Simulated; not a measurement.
Geometry optimisation, RKS PBE/def2-SVP.

The input (input.yaml):

```yaml
crystal:
  periodic: [false, false, false]
  atoms:
    - { symbol: C, position_ang: [-1.3725, 0.7621, 1.2524] }
    - { symbol: O, position_ang: [-0.3559, -0.0708, 0.9575] }
    - { symbol: C, position_ang: [-0.2239, -0.1713, -0.4544] }
    - { symbol: C, position_ang: [1.0521, -1.0905, -0.7532] }
    - { symbol: Se, position_ang: [2.6549, -0.3722, -0.0901] }
    - { symbol: H, position_ang: [-1.2119, 1.8486, 0.8621] }
    - { symbol: H, position_ang: [-1.5154, 0.8753, 2.3452] }
    - { symbol: H, position_ang: [-2.339, 0.4421, 0.8128] }
    - { symbol: H, position_ang: [-1.1015, -0.5884, -0.8651] }
    - { symbol: H, position_ang: [0.0173, 0.8238, -0.8734] }
    - { symbol: H, position_ang: [3.43946, -1.39805, 0.73027] }
    - { symbol: H, position_ang: [0.8229, -2.086, -0.2663] }
    - { symbol: H, position_ang: [2.5376, 0.8292, -1.0853] }
basis:
  gaussian: { orbitals: def2-SVP }
hamiltonian:
  xc: pbe
relax:
  f_tol: 0.02
  max_steps: 50
```

Command:

```bash
$ dft run input.yaml --threads 2 --pin off --max-ram 3072MiB --backend cpu --events-out ev --progress --plain --runs-dir out
```

Problem. Where does it end, and by what steps?

Solution. The forces met the threshold. After 19 steps the energy has fallen by 3.059 eV; H13 moved furthest, 2.03 Å.

| step | energy less start (eV) | largest force component (eV/Å) | accepted |
| --- | --- | --- | --- |
| 0 | 0.0000 | 4.544 | yes |
| 1 | -1.2664 | 2.074 | yes |
| 2 | -1.8288 | 0.938 | yes |
| 3 | -2.1197 | 1.108 | yes |
| 4 | -2.3903 | 0.641 | yes |
| 5 | -2.5091 | 0.191 | yes |
| 6 | -2.5745 | 0.355 | yes |
| 7 | -2.6144 | 0.690 | yes |
| 8 | -2.6507 | 1.273 | yes |
| 9 | -2.7305 | 1.331 | yes |
| 10 | -2.8340 | 0.836 | yes |
| 11 | -2.8951 | 0.335 | yes |
| 12 | -2.9339 | 0.263 | yes |
| 13 | -2.9722 | 0.706 | yes |
| 14 | -3.0167 | 0.447 | yes |
| 15 | -3.0504 | 0.199 | yes |
| 16 | -3.0462 | 0.366 | no |
| 17 | -3.0568 | 0.128 | yes |
| 18 | -3.0587 | 0.041 | yes |
| 19 | -3.0588 | 0.015 | yes |

```xyz
13
Properties=species:S:1:pos:R:3
C -1.564 0.697 1.363
O -0.405 -0.013 1.006
C -0.190 -0.040 -0.416
C 0.995 -0.841 -0.824
Se 2.587 -0.003 -0.450
H -1.534 1.764 1.025
H -1.648 0.684 2.468
H -2.494 0.243 0.936
H -1.086 -0.488 -0.919
H -0.117 1.015 -0.791
H 3.336 -0.365 0.901
H 0.973 -1.921 -0.599
H 3.551 -0.928 -1.128
```

Whether the end is a true minimum wasn't checked by a vibrational analysis.

Time of the run: 21 s on 2 threads of AMD EPYC 9R45 96-Core Processor (Zen 5) (shared host), peak memory 0.19 GiB.
